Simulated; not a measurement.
Db3+, 102 electrons, occupied as [Rn] 5f14 6d2. All-electron calculation, Dirac Kohn-Sham, BLYP, spin-unpolarised, spherical densities, point nucleus; open shells are shared between the two j in proportion to 2j + 1. Program: a radial shooting solver on a logarithmic mesh with Libxc functionals.

Normalised radial functions P(r) = r R(r) (large component), r in bohr:

r,6p3/2,6d3/2
0.0005556,0.0007,0.0000
0.0006468,0.0010,0.0000
0.000753,0.0013,0.0000
0.0008766,0.0017,0.0000
0.00102,0.0022,0.0001
0.001188,0.0029,0.0001
0.001383,0.0038,0.0001
0.00161,0.0049,0.0001
0.001874,0.0065,0.0002
0.002182,0.0084,0.0003
0.00254,0.0109,0.0004
0.002957,0.0141,0.0005
0.003443,0.0182,0.0007
0.004008,0.0234,0.0010
0.004666,0.0298,0.0014
0.005475,0.0383,0.0020
0.006374,0.0482,0.0029
0.007421,0.0602,0.0041
0.008639,0.0744,0.0058
0.01006,0.0908,0.0081
0.01171,0.1092,0.0113
0.01363,0.1290,0.0158
0.01587,0.1492,0.0219
0.01847,0.1679,0.0301
0.0215,0.1826,0.0407
0.02503,0.1900,0.0544
0.02914,0.1861,0.0713
0.03393,0.1667,0.0914
0.0395,0.1282,0.1140
0.04598,0.0693,0.1373
0.05353,-0.0079,0.1583
0.06232,-0.0955,0.1726
0.07255,-0.1796,0.1745
0.08446,-0.2404,0.1578
0.09832,-0.2563,0.1176
0.1145,-0.2101,0.0526
0.1333,-0.0987,-0.0322
0.1551,0.0599,-0.1236
0.1806,0.2241,-0.2006
0.2102,0.3365,-0.2388
0.2448,0.3437,-0.2175
0.2849,0.2206,-0.1294
0.3317,-0.0093,0.0124
0.3862,-0.2728,0.1733
0.4496,-0.4688,0.3051
0.5233,-0.5087,0.3613
0.6093,-0.3563,0.3144
0.715,-0.0269,0.1567
0.8323,0.3526,-0.0636
0.969,0.6916,-0.3060
1.128,0.9122,-0.5254
1.313,0.9817,-0.6879
1.529,0.9132,-0.7755
1.78,0.7504,-0.7852
2.072,0.5484,-0.7262
2.412,0.3555,-0.6166
2.808,0.2027,-0.4792
3.269,0.1002,-0.3380
3.806,0.0421,-0.2134
4.43,0.0146,-0.1183
5.158,0.0041,-0.0562
6.004,0.0009,-0.0224
6.99,0.0001,-0.0073

6p3/2: eigenvalue -58.546 eV, 4 radial nodes at r = 0.0528, 0.147, 0.330, 0.723 bohr, <r> = 1.47 bohr, 90 % of the charge inside 2.12 bohr. 6d3/2: eigenvalue -28.281 eV, 3 radial nodes at r = 0.126, 0.328, 0.799 bohr, <r> = 2.02 bohr, 90 % of the charge inside 3.01 bohr.

The run behind this needed 0.3 s on one thread (processor not recorded).
